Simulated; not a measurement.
CH6BClOSi can be A, `CB(Cl)[SiH2]O`, or B, `CB(Cl)O[SiH3]`.

Isolated molecules relaxed with PBE0-D4/def2-TZVP; ΔE leaves out vibrations. CCSD(T)/CBS adds triple-zeta CCSD(T) − MP2 to the extrapolated MP2 energy (def2 sets, frozen cores). DFT in def2-TZVPP. B3LYP here is the variant with VWN-RPA as its local correlation; programs differ in this. One conformer a species, not always the lowest.

**Question.** Which is lower in electronic energy at CCSD(T)/CBS, and by how much? (Best estimate.)

**Answer.** Computed: B, by 165.8 kJ/mol.

**Question.** Give E(B) − E(A) in kJ/mol with CCSD/def2-TZVPP, B3LYP-D4, PBE0-D4, B2PLYP, r2SCAN-D4, HF/def2-TZVPP, B3LYP. (Best estimate.)

**Answer.** The program gave: CCSD/def2-TZVPP -169.9, B3LYP-D4 -168.1, PBE0-D4 -157.5, B2PLYP -170.6, r2SCAN-D4 -165.1, HF/def2-TZVPP -185.6, B3LYP -167.4. None reverses the order clearly.

Largest T1 diagnostic: 0.012.

In def2-TZVPP, CCSD(T) changes the Hartree–Fock value by +17.4 kJ/mol (the triples alone add +1.7 kJ/mol) and MP2 changes it by +12.8 kJ/mol. From PBE to PBE0 (25 % exact exchange), in def2-TZVPP and without D4, E(B) − E(A) moves by −6.6 kJ/mol.

Wall times of runs on species here (11 atoms): PBE0-D4/def2-TZVPP single point (2 runs), 2.9 to 3.8 s each; CCSD(T)/def2-TZVPP single point (2 runs), 2.2 to 2.9 min each. They ran on 4 threads of Arm Neoverse V2 (where recorded). Some hosts were shared with other jobs. The program was a development build.
